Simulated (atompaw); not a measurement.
# Cutoff test, rhenium (Re), PAW (atompaw)

- Element: rhenium
- Generator: atompaw 4.2.0.5
- Type: PAW
- Functional: PBE
- Relativity: scalar-relativistic
- Frozen core: [Kr] 4d10 4f14 5s2
- Valence charge: 13
- Reference configuration: 5p6 5d5 6s2 6p0
- Partial waves: 6s (bound): rc 2.80 bohr; 6s channel at 3.6 Ry: rc 2.80 bohr; 5p (bound): rc 1.70 bohr; 6p (bound, empty): rc 2.80 bohr; 5d (bound): rc 1.85 bohr; 5d channel at 4.35 Ry: rc 2.80 bohr
- Local potential: bessel scheme, radius 2.80 bohr
- Core correction: smooth core density matched at 2.75 bohr
- Augmentation charge: gaussian compensation charge, radius 2.40 bohr; PAW radius 2.80 bohr; waves and projectors: custom polynom2 7 10 vanderbiltortho

The pseudo-atom Hamiltonian at the reference potential is diagonalised in spherical Bessel functions j_l(qr) that vanish at 20 bohr, with q² up to the cutoff. All-electron valence levels (Ry): 6s -0.4368, 5p -3.4552, 6p -0.0969, 5d -0.3945.

Q: How do the lowest levels (Ry) of each channel move with the cutoff, and are there ghosts?

A:

```json
{"cutoff (Ry)": "8", "s #1": "-0.4361", "s #2": "0.0033", "p #1": "-2.1570", "p #2": "-0.0966", "p #3": "0.0508", "d #1": "0.0579", "f #1": "0.1111", "f #2": "0.2323", "Σ f·Δε (mRy)": "10052.1"}
{"cutoff (Ry)": "18", "s #1": "-0.4368", "s #2": "0.0032", "p #1": "-3.4447", "p #2": "-0.0969", "p #3": "0.0508", "d #1": "-0.3872", "f #1": "0.1111", "f #2": "0.2323", "Σ f·Δε (mRy)": "99.2"}
{"cutoff (Ry)": "35", "s #1": "-0.4368", "s #2": "0.0032", "p #1": "-3.4550", "p #2": "-0.0969", "p #3": "0.0508", "d #1": "-0.3943", "f #1": "0.1111", "f #2": "0.2323", "Σ f·Δε (mRy)": "2.3"}
{"cutoff (Ry)": "55", "s #1": "-0.4368", "s #2": "0.0032", "p #1": "-3.4551", "p #2": "-0.0969", "p #3": "0.0508", "d #1": "-0.3944", "f #1": "0.1111", "f #2": "0.2323", "Σ f·Δε (mRy)": "1.5"}
{"cutoff (Ry)": "90", "s #1": "-0.4368", "s #2": "0.0032", "p #1": "-3.4551", "p #2": "-0.0969", "p #3": "0.0508", "d #1": "-0.3944", "f #1": "0.1111", "f #2": "0.2323", "Σ f·Δε (mRy)": "1.1"}
{"cutoff (Ry)": "140", "s #1": "-0.4368", "s #2": "0.0032", "p #1": "-3.4552", "p #2": "-0.0969", "p #3": "0.0508", "d #1": "-0.3944", "f #1": "0.1111", "f #2": "0.2323", "Σ f·Δε (mRy)": "0.5"}
{"cutoff (Ry)": "400", "s #1": "-0.4368", "s #2": "0.0032", "p #1": "-3.4552", "p #2": "-0.0969", "p #3": "0.0508", "d #1": "-0.3945", "f #1": "0.1111", "f #2": "0.2323", "Σ f·Δε (mRy)": "0.0"}
```

Result: no extra level below or beside the all-electron valence levels (s, p, d, f tested); 10 mRy is reached at 25 Ry and 1 mRy at 110 Ry.

Cost: the atompaw run behind this took 14 s on one thread (processor not recorded).
